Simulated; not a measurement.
`[CH3][GeH]([CH3])[C]#N` + `O[SiH2][SeH]` → `CO[SiH2][SeH]` + `[CH3][GeH2][C]#N`  (substitution at a C–Ge bond)

Computed with an electronic-structure code on PBE0-D4/def2-TZVP structures; ΔE is electronic, products minus reactants. CBS: MP2 limit from def2 TZ/QZ plus the TZ coupled-cluster correction, frozen cores. DFT in def2-TZVPP. For Ge, Se outer-core shells are correlated without core-valence functions, which leaves a few kJ/mol of doubt a bond. Scalar relativity is left out up to krypton. Each species was taken in one conformer, which may not be the lowest.

`[CH3][GeH]([CH3])[C]#N`:

Cartesian coordinates in Å:
```
C 1.015 0.564 -1.293
Ge -0.268 -0.446 -0.240
C 0.164 -0.507 1.654
C -1.968 0.474 -0.396
N -2.967 1.042 -0.479
H 0.694 0.618 -2.333
H 1.992 0.081 -1.250
H 1.105 1.577 -0.899
H -0.515 -1.847 -0.820
H 0.253 0.505 2.050
H 1.111 -1.029 1.801
H -0.616 -1.033 2.205
```

`O[SiH2][SeH]`:

Cartesian coordinates in Å:
```
O -0.438 1.529 -0.361
Si 0.468 0.163 -0.287
Se 0.096 -1.072 1.595
H -1.372 1.457 -0.154
H 0.211 -0.734 -1.441
H 1.871 0.625 -0.253
H -0.836 -1.969 0.900
```

`CO[SiH2][SeH]`:

Cartesian coordinates in Å:
```
C 1.217 -1.184 0.039
O 0.309 -0.317 -0.604
Si -0.440 0.911 0.182
Se -2.038 1.810 -1.141
H 2.154 -0.671 0.282
H 0.796 -1.599 0.962
H 1.440 -2.007 -0.642
H -1.021 0.391 1.449
H 0.493 2.030 0.477
H -2.910 0.636 -1.006
```

`[CH3][GeH2][C]#N`:

Cartesian coordinates in Å:
```
C -0.672 -0.938 -0.627
Ge 0.242 0.081 0.750
C 0.900 1.704 -0.067
N 1.281 2.663 -0.578
H -1.500 -0.357 -1.032
H -1.061 -1.864 -0.203
H 0.021 -1.180 -1.433
H 1.475 -0.637 1.309
H -0.688 0.529 1.882
```

| level | ΔE (kcal/mol) |
| --- | --- |
| r2SCAN | 22.7 |
| CAM-B3LYP | 20.7 |
| CCSD(T)/def2-SVP | 17.8 |
| SCS-MP2/def2-QZVPP | 23.3 |

Question: What does CCSD(T)/CBS give? (Estimate.)

Answer: the program gave: +23.5 kcal/mol. The listed levels differ from it by -0.8, -2.8, -5.7, -0.2 kcal/mol.

Largest T1 diagnostic among the species: 0.012.

In def2-TZVPP, CCSD(T) changes the Hartree–Fock value by +3.8 kcal/mol (the triples alone add +0.3 kcal/mol) and MP2 changes it by +5.7 kcal/mol. At CCSD(T), def2-SVP lies −5.6 kcal/mol from the extrapolated value and def2-TZVPP −0.3 kcal/mol. Leaving LDA and LC-ωPBE aside and taking each functional with its dispersion term where it has one, the values, not all of them listed here, spread over 2.7 kcal/mol, from BLYP-D4 to PBE-QIDH.

CCSD(T)/CBS has its own doubt, a few kJ/mol and more with outer-core shells, so smaller differences from it don't rank the levels.

Wall times of runs on species here (7 to 12 atoms): BLYP-D4/def2-TZVPP single point (4 runs), 1.9 to 2.6 s each on 2 to 4 threads; LC-wPBE/def2-TZVPP single point, 2.5 s on 2 threads; CCSD(T)/def2-SVP single point (4 runs), 3 to 13 s each on 2 to 4 threads; PBE0-D4/def2-TZVP relaxation (4 runs), 22 to 23 s each on 2 to 4 threads; CCSD(T)/def2-TZVPP single point (4 runs), 59 s to 5.4 min each on 2 to 4 threads; PBE0-D4/def2-TZVP vibrational analysis (4 runs), 97 s to 4.5 min each on 2 to 4 threads. The processor was Arm Neoverse V1 (where recorded). Some hosts were shared with other jobs. The program was a development build.
